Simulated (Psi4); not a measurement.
The aim was a calculation of p-cresol (C7H8O), singlet, geometry from GFN2-xTB with Psi4 with HF/6-31G.

Psi4 was given this input:
```
memory 2 GB

molecule {
0 1
  C    -2.83485466    0.11645217    0.39917449
  C    -1.35119902    0.04253937    0.19543320
  C    -0.48079655    0.69822704    1.05464705
  C     0.88746555    0.65034956    0.85778854
  C     1.41233797   -0.06087735   -0.21302987
  O     2.75310773   -0.13806513   -0.44684273
  C     0.54999479   -0.72197732   -1.08106165
  C    -0.81332749   -0.66596930   -0.87292005
  H    -3.32025483   -0.78818912    0.04028342
  H    -3.07584159    0.25269851    1.45093519
  H    -3.24713136    0.96147983   -0.15374877
  H    -0.87489984    1.25504510    1.89283045
  H     1.55226643    1.16616706    1.53910024
  H     3.22889816    0.36194627    0.22698678
  H     0.96800090   -1.27300046   -1.90846528
  H    -1.47362327   -1.18409113   -1.55337055
}

set basis 6-31g
set docc [30, 1]

energy('scf')
print_variables()
```

It wrote (shortened):

```
   => Loading Basis Set <=

    Name: 6-31G
    Role: ORBITAL
    Keyword: BASIS

Traceback (most recent call last):
  File "psi4", line 375, in <module>
  File "<string>", line 37, in <module>
  File "site-packages/psi4/driver/driver.py", line 533, in energy
  File "site-packages/psi4/driver/procrouting/proc.py", line 2760, in run_scf
  File "site-packages/psi4/driver/procrouting/proc.py", line 1939, in scf_helper
  File "site-packages/psi4/driver/procrouting/proc.py", line 1438, in scf_wavefunction_factory

RuntimeError:
Fatal Error: Input DOCC array has the wrong dimensions
The most recent 5 function calls were:

psi::PsiException::PsiException(std::__cxx11::basic_string<char, std::char_traits<char>, std::allocator<char> >, char const*, int)

Printing out the relevant lines from the Psithon --> Python processed input file:
      H    -1.47362327   -1.18409113   -1.55337055
    """)
    core.IO.set_default_namespace("")
    core.set_global_option("BASIS", "6-31g")
    core.set_global_option("DOCC", [30, 1])
--> energy('scf')
    print_variables()

!----------------------------------------------------------------------------------!
!                                                                                  !
! Fatal Error: Input DOCC array has the wrong dimensions                           !
! The most recent 5 function calls were:                                           !
! psi::PsiException::PsiException(std::__cxx11::basic_string<char,                 !
!     std::char_traits<char>, std::allocator<char> >, char const*, int)            !
!                                                                                  !
!----------------------------------------------------------------------------------!
```

### Question
Find the mistake and give the fix.

### Answer
docc doesn't fit the electrons and irreps. The program stops before any SCF cycle: `Fatal Error: Input DOCC array has the wrong dimensions`. Mend: drop docc.
```diff
 set basis 6-31g
-set docc [30, 1]
```
The mended run converges to -344.46483 Eh.
